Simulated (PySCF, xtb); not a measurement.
Si(H)(F)(Cl)(OMe) (CH₄ClFOSi), SMILES CO[SiH](F)Cl. One conformer was computed; it need not be the lowest.

Harmonic wavenumbers (cm⁻¹) from xtb 6.7.1 with GFN2-xTB at its own minimum, in rising order: 82, 88, 135, 171, 265, 304, 550, 678, 692, 768, 833, 1128, 1135, 1173, 1412, 1473, 1475, 2396, 2973, 2983, 3005.

### Question
What does B3LYP-D3(BJ)/def2-SVP (PySCF) give at its own minimum? (An estimate is asked for; the answer gives what the named calculation found.)

### Answer
38, 83, 131, 218, 294, 365, 573, 776, 840, 851, 936, 1151, 1174, 1213, 1474, 1477, 1479, 2304, 3005, 3082, 3126. Paired by order, the mean absolute difference is 55 cm⁻¹ and the zero-point energies are 33.9 and 35.2 kcal/mol.
